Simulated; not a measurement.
Species: sum formula Si₂H₃F₃ (charge 0, singlet). SMILES: F[SiH2][SiH](F)F

Atoms: F1, Si2, Si3, F4, F5, H6, H7, H8. Bonds: F1-Si2, Si2-Si3, Si2-H6, Si2-H7, Si3-F4, Si3-F5, Si3-H8.

Optimised bond lengths (Å) and angles (degrees) at several levels: HF/def2-TZVP with the program; SVWN5/def2-TZVP with the program; PBE/def2-TZVP with the program; r2SCAN/def2-TZVP with the program; B3LYP-D3(BJ)/def2-TZVP with the program; PBE0/def2-TZVP with the program; wB97X-V/def2-TZVP with the program.

```csv
coordinate,HF/def2-TZVP,SVWN5/def2-TZVP,PBE/def2-TZVP,r2SCAN/def2-TZVP,B3LYP-D3(BJ)/def2-TZVP,PBE0/def2-TZVP,wB97X-V/def2-TZVP
F1-Si2,1.582,1.604,1.624,1.606,1.611,1.604,1.609
Si2-Si3,2.368,2.336,2.366,2.354,2.356,2.356,2.352
Si2-H6,1.472,1.495,1.494,1.484,1.479,1.484,1.481
Si2-H7,1.473,1.496,1.495,1.484,1.480,1.485,1.482
Si3-F4,1.571,1.594,1.614,1.595,1.600,1.594,1.598
Si3-F5,1.569,1.591,1.611,1.593,1.598,1.592,1.596
Si3-H8,1.467,1.492,1.491,1.480,1.476,1.480,1.478
F1-Si2-Si3,108.5,108.5,108.6,108.7,108.3,108.5,108.2
F1-Si2-H6,108.5,108.6,108.6,108.6,108.6,108.6,108.6
F1-Si2-H7,108.1,108.1,108.1,108.3,108.1,108.2,108.2
Si3-Si2-H6,111.3,111.0,111.2,111.0,111.3,111.2,111.1
Si3-Si2-H7,110.6,110.5,110.4,110.6,110.5,110.4,110.7
```
